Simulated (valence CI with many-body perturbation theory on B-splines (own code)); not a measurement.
The numbers below are computed, except where a source is named.
# Ts⁴⁶⁺: what the settings do

Level of theory: configuration interaction combined with many-body perturbation theory (CI+MBPT): three valence electrons over a frozen Dirac-Fock core [Xe] 4f14, radial functions for each j: 6 s, 6 p, 5 d, 5 f, 1 g, with the one-electron correlation potential Σ1 (screened to all orders), the two-electron term Σ2, the three-electron term Σ3, Breit, model QED; selected single and double excitations, second order for the rest, scaled by the run's own slope (own B-spline code, finite nucleus).

The last digits are not significant, and no measured levels were compared; by estimate large intervals hold to a few tenths of a per cent, small ones and those within an open d or f shell to about a per cent. The list stops below the first excitations out of the core. Only levels of the ground parity were solved; by the run's estimate the other parity begins above the list, which can be wrong where configurations are misplaced. The start configuration was taken from a lighter ion of the sequence.

The reference run has the lowest level (5d3/2^3) J=3/2 and an ionisation energy of 1863.42 eV. Its largest variational space holds 2237 state functions.

Levels are named by their leading jj configuration (3d3/2^4 stands for four electrons in 3d with j = 3/2), which in mixed levels can hold well under half, so a name can repeat and another be missing. Letters in brackets count levels of one name in rising energy.

Changed runs:
A. scale of Σ1 1 → 0
B. natural orbitals for correlation on → off
C. highest l in the core sums 6 → 5
D. factor on the speed of light 1 → 1.1 (bad on purpose)

Excitation energies of the reference run in cm⁻¹, and shifts in cm⁻¹:

```
                    Level  Reference      A      B      C        D
(5d3/2^2 5d5/2) J=5/2 [a]     404699  -2698   -159    +31   -77387
    (5d3/2^2 5d5/2) J=3/2     419052  -2691   -109    +20   -77102
    (5d3/2^2 5d5/2) J=1/2     435214  -2696    -48    +18   -77213
    (5d3/2^2 5d5/2) J=9/2     435328  -2704    -64    +46   -77241
    (5d3/2^2 5d5/2) J=7/2     436378  -2712    -58    +37   -77694
(5d3/2^2 5d5/2) J=5/2 [b]     503522  -2719   +161    +17   -78246
(5d3/2 5d5/2^2) J=7/2 [a]     834453  -5385   -187    +77  -154572
    (5d3/2 5d5/2^2) J=9/2     850782  -5400   -152    +82  -154930
(5d3/2 5d5/2^2) J=3/2 [a]     861023  -5387    -65    +71  -154799
    (5d3/2 5d5/2^2) J=1/2     869633  -5392    -30    +69  -154739
(5d3/2 5d5/2^2) J=5/2 [a]     869909  -5379    -85    +55  -154498
   (5d3/2 5d5/2^2) J=11/2     877719  -5403    -69    +89  -154800
   Ionisation energy (eV)    1863.42  -2.85  -0.05  +0.12    -5.29
```

Time and hardware: 5 timed runs behind this took 69 to 78 s of wall time each (median 75 s), on one thread of Arm Neoverse N1. The hosts were shared with other jobs, which can slow a run.
